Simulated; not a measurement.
Consider the ligand exchange at a Ge–C bond: `S=C[CH2][GeH3]` + `SS` → `S[S][GeH3]` + `CC=S`.

Program: an electronic-structure code. Geometries: PBE0-D4/def2-TZVP. ΔE: electronic, gas phase. CCSD(T)/CBS is the MP2 limit (def2-TZVPP, def2-QZVPP) plus CCSD(T) − MP2 in def2-TZVPP, frozen cores. This one scheme is used for every species. DFT in def2-TZVPP. For Ge outer-core shells are correlated without core-valence functions, which leaves a few kJ/mol of doubt a bond. Scalar relativity is left out up to krypton. One conformer a species, not always the lowest.

`S=C[CH2][GeH3]`:

```xyz
10

S     1.989    1.767    0.609
C     1.119    0.897   -0.438
C    -0.327    0.659   -0.377
Ge   -0.640   -1.102    0.495
H     1.632    0.392   -1.261
H    -0.841    1.407    0.226
H    -0.772    0.586   -1.373
H    -0.161   -1.011    1.948
H     0.146   -2.185   -0.259
H    -2.144   -1.410    0.431
```

`SS`:

```xyz
4

S    -0.023    1.028    0.457
S     0.474   -0.371   -0.951
H    -1.320    0.701    0.618
H     0.868   -1.358   -0.124
```

`S[S][GeH3]`:

Z-matrix (Å, degrees):
```
Ge
S 1 2.234
H 1 1.534 2 109.0
H 1 1.536 2 108.7 3 120.6
H 1 1.537 2 106.1 3 -120.0
S 2 2.058 1 99.3 3 -57.9
H 6 1.347 2 98.3 1 -89.0
```

`CC=S`:

Z-matrix (Å, degrees):
```
C
C 1 1.482
H 1 1.096 2 109.7
H 1 1.096 2 109.7 3 116.1
H 1 1.089 2 111.8 3 -122.0
S 2 1.608 1 126.2 3 122.0
H 2 1.094 1 114.7 3 -58.0
```

| level | ΔE (kJ/mol) |
| --- | --- |
| LDA (SPW92) | -49.6 |
| r2SCAN-D4 | -54.1 |
| ωB97M-V | -53.6 |
| PBE-QIDH | -53.8 |

(1) What does CCSD(T)/CBS give? (Best estimate.)

(2) What do rigid-rotor, harmonic-oscillator terms from PBE0-D4/def2-TZVP frequencies (298.15 K, 1 bar) make of the CCSD(T)/CBS value? (An estimate is asked.)

Largest T1 diagnostic among the species: 0.016.

Answers

(1) The calculation gave: -51.4 kJ/mol. The listed levels differ from it by 1.8, -2.7, -2.2, -2.4 kJ/mol.

(2) The calculation gave: ΔZPE = +4.9 kJ/mol, ΔH = -45.9 kJ/mol, ΔS = 11 J/(mol·K), ΔG = -49.1 kJ/mol.

In def2-TZVPP, CCSD(T) changes the Hartree–Fock value by +10.5 kJ/mol (the triples alone add +0.4 kJ/mol) and MP2 changes it by +10.8 kJ/mol. At CCSD(T), def2-SVP lies −4.1 kJ/mol from the extrapolated value and def2-TZVPP +1.1 kJ/mol. Leaving LDA and LC-ωPBE aside and taking each functional with its dispersion term where it has one, the values, not all of them listed here, spread over 4.5 kJ/mol, from BHLYP-D4 to revPBE-D4. LDA lies +5.0 kJ/mol from PBE without D4.

CCSD(T)/CBS has its own doubt, a few kJ/mol and more with outer-core shells, so smaller differences from it don't rank the levels.

Wall-clock times of runs on species here (4 to 10 atoms): revPBE-D4/def2-TZVPP single point (4 runs), 0.55 to 7 s each; PBE-D4/def2-TZVPP single point (4 runs), 0.65 to 10 s each; CCSD(T)/def2-SVP single point (4 runs), 0.2 to 11 s each; wB97M-V/def2-TZVPP single point (4 runs), 2.6 to 36 s each; PBE0-D4/def2-TZVP relaxation (4 runs), 4.2 s to 2.2 min each; PBE0-D4/def2-TZVP vibrational analysis (4 runs), 11 s to 3.4 min each. They ran on 2 to 4 threads of various Arm Neoverse and Intel Xeon processors (where recorded). Some hosts were shared with other jobs. The program was a development build.
